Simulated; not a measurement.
All-electron atom: Lv in [Rn] 5f13 6d10 7s1.5 7p5.5 (fractional occupations, a model configuration).

Method: Dirac Kohn-Sham, PBE, spin-unpolarised, spherical densities, finite nucleus; open shells fill j = l - 1/2 first; Fermi nuclear charge, rms radius 6.12 fm (estimated from 0.836 A^(1/3) + 0.57 fm); computed with a radial shooting solver on a logarithmic mesh with Libxc functionals.

Energy parts (eV):
| part | energy |
|---|---|
| total | -1421376.82 |
| kinetic | 2120028.33 |
| electron-nucleus | -4018469.14 |
| Hartree | 497635.06 |
| exchange-correlation | -20571.08 |

Orbitals (lengths in bohr, moments of r in powers of bohr; <r^-3> diverges for s and p1/2; r(max) is where P^2 peaks):
orbital  occ.  eigenvalue (eV)  <r^-3>      <r^4>    r(max)
1s1/2       2        -210995.2       -  4.950e-08  0.004763
2s1/2       2        -43665.18       -  5.760e-06   0.03223
2p1/2       2        -42737.77       -  2.896e-06   0.02033
2p3/2       4        -29419.71   85120  9.980e-06   0.03314
3s1/2       2        -11817.24       -  0.0002101   0.09351
3p1/2       2        -11324.38       -  0.0001661   0.08446
3p3/2       4        -8083.920   23560  0.0004037    0.1091
3d3/2       4        -7274.451    4279  0.0002407   0.08220
3d5/2       6        -6748.029    2751  0.0002987   0.08809
4s1/2       2        -3454.175       -   0.003928    0.2075
4p1/2       2        -3203.621       -   0.003719    0.2012
4p3/2       4        -2269.060    7031   0.007922    0.2460
4d3/2       4        -1872.028    1258   0.007395    0.2320
4d5/2       6        -1727.484   777.3   0.008804    0.2431
4f5/2       6        -1208.172   214.0   0.006984    0.1976
4f7/2       8        -1165.132   192.3   0.007570    0.2023
5s1/2       2        -944.4432       -    0.05521    0.4116
5p1/2       2        -828.8441       -    0.05898    0.4134
5p3/2       4        -553.5303    2070     0.1227    0.4958
5d3/2       4        -383.0302   340.0     0.1555    0.5091
5d5/2       6        -344.9435   205.8     0.1857    0.5313
6s1/2       2        -198.2198       -     0.8452    0.7997
6p1/2       2        -153.5485       -      1.060    0.8310
5f5/2       6        -140.9340   44.63     0.3315    0.5596
5f7/2       7        -132.2257   39.51     0.3630    0.5711
6p3/2       4         -88.7183   461.5      2.506     1.013
6d3/2       4         -34.6250   56.10      5.940     1.160
6d5/2       6         -28.5345   32.27      7.739     1.223
7s1/2     1.5         -23.7857       -      24.24     1.707
7p1/2       2         -12.5308       -      49.14     1.914
7p3/2     3.5          -4.9890   43.81      208.3     2.570

The highest occupied level is 7p3/2 at -4.989 eV. Summed over all electrons, <r^2> = 100.2 bohr^2, which gives a Langevin (diamagnetic) susceptibility term of -79.4 x 10^-6 cm^3/mol. The electron density at the nucleus is 5.052e+07 e/bohr^3. The density falls to 0.001 e/bohr^3 at r = 4.93 bohr.

Timing: the calculation behind this took 0.19 s of wall time on one thread (processor not recorded).
